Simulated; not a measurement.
Isomers of C$_{2}$H$_{3}$FOTe, relaxed with PBE0-D4/def2-TZVP; electronic energies, one conformer each and not always the lowest. Functionals use def2-TZVPP; CBS adds triple-zeta CCSD(T) − MP2 to the MP2 limit of def2-TZVPP and def2-QZVPP.

Elements past krypton have def2 core potentials. Outer-core shells of Te are correlated without core-valence functions. Spin–orbit coupling is left out.

Problem. Order them by energy at frozen-core CCSD(T)/CBS, lowest first. (Estimate.)
A. `O/C=C(\F)[TeH]`
B. `FC1([TeH])CO1`
C. `O=CC(F)[TeH]`

Solution. C (0.0 kcal/mol), A (5.1 kcal/mol), B (18.4 kcal/mol).

Problem. How do PBE-D4, PBE0-D4, HF/CBS(def2), ωB97M-V place them (kcal/mol, against `O=CC(F)[TeH]`)? (Best estimate.)

Solution. The program gave:
```json
{"isomer": "`FC1([TeH])CO1`", "PBE-D4": "17.1", "PBE0-D4": "16.2", "HF/CBS(def2)": "22.4", "ωB97M-V": "16.8"}
{"isomer": "`O/C=C(\\F)[TeH]`", "PBE-D4": "5.6", "PBE0-D4": "5.2", "HF/CBS(def2)": "7.4", "ωB97M-V": "5.0"}
```

Wall-clock times of runs on species here (8 atoms): PBE-D4/def2-TZVPP single point (3 runs), 1.8 to 2.2 s each; CCSD(T)/def2-TZVPP single point (3 runs), 2.3 to 2.9 min each. They ran on 4 threads of Arm Neoverse V1 or Arm Neoverse V2. The hosts were shared, and the program was a development build.
